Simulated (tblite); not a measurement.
Method: GFN2-xTB as coded in tblite; computed harmonic values from a numerical Hessian at the method's own geometry, unscaled. The method is semi-empirical: single wavenumbers can be off by several per cent or more. Modes of hydrogen on phosphorus can be 10 to 20 % off. One conformer each. Thermal functions are those of the rigid rotor and harmonic oscillator, without mixing of conformers.

Problem. Order these by their heat capacity Cp at 200 K, highest first (cal/(mol K)).
A. `C#Cc1ccpcc1`
B. `C#C[P@](=O)(O)C(=C)C`
C. `OCPc1ccoc1`
D. `F[C@H](Cl)COC1=CC1`
E. `C/C(F)=C(/C)C(=O)Cl`

Solution. B (29.8), E (26.2), D (24.1), C (23.3), A (21.3).

```json
{"SMILES": "C#C[P@](=O)(O)C(=C)C", "atoms": "15", "mass (u)": "130.02", "symmetry number": "1", "modes under 300 cm⁻¹": "7", "ZPE (kcal/mol)": "66.5", "S translation (cal/(mol K))": "38.5", "S rotation": "27.5", "S vibration": "20.4", "S": "86.4", "Cp": "29.8"}
{"SMILES": "C/C(F)=C(/C)C(=O)Cl", "atoms": "14", "mass (u)": "136.01", "symmetry number": "1", "modes under 300 cm⁻¹": "7", "ZPE (kcal/mol)": "61.9", "S translation (cal/(mol K))": "38.7", "S rotation": "27.9", "S vibration": "16.3", "S": "82.9", "Cp": "26.2"}
{"SMILES": "F[C@H](Cl)COC1=CC1", "atoms": "14", "mass (u)": "136.01", "symmetry number": "1", "modes under 300 cm⁻¹": "5", "ZPE (kcal/mol)": "61.5", "S translation (cal/(mol K))": "38.7", "S rotation": "27.8", "S vibration": "16.7", "S": "83.2", "Cp": "24.1"}
{"SMILES": "OCPc1ccoc1", "atoms": "15", "mass (u)": "130.02", "symmetry number": "1", "modes under 300 cm⁻¹": "5", "ZPE (kcal/mol)": "68.3", "S translation (cal/(mol K))": "38.5", "S rotation": "27.6", "S vibration": "15.2", "S": "81.4", "Cp": "23.3"}
{"SMILES": "C#Cc1ccpcc1", "atoms": "13", "mass (u)": "120.01", "symmetry number": "2", "modes under 300 cm⁻¹": "3", "ZPE (kcal/mol)": "56.6", "S translation (cal/(mol K))": "38.3", "S rotation": "25.9", "S vibration": "8.9", "S": "73.1", "Cp": "21.3"}
```

Entropies and Cp are for 200 K and 1 bar.

Timing: of two of the runs behind this (GFN2-xTB harmonic vibrations; inputs of 13 to 14 atoms), the shorter needed 0.42 s of wall time and the longer 1.2 s, on one thread of AMD EPYC or Arm Neoverse V1. The hosts were shared with other jobs, which can slow a run.
